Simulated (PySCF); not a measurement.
## H$_{3}$AlGeO, SMILES `[AlH2][Ge][OH]` (charge 0, multiplicity 3)

Method: B3LYP-D3(BJ)/def2-TZVP in PySCF.

```yaml
highest_occupied_spin_orbital: -5.09 eV
dipole_moment: 1.45 D
total_energy: -2396.5411 Ha
cost: about 90 core-seconds (a rough figure)
```

```xyz
6

O      2.0658    -0.3957     0.0475
Ge     0.8265     0.9156    -0.0141
Al    -1.4861     0.0353     0.0846
H      2.8867    -0.2112    -0.4219
H     -1.7202    -1.5198     0.1956
H     -2.5727     1.1757     0.1084
```
Charge 0, spin multiplicity 3.
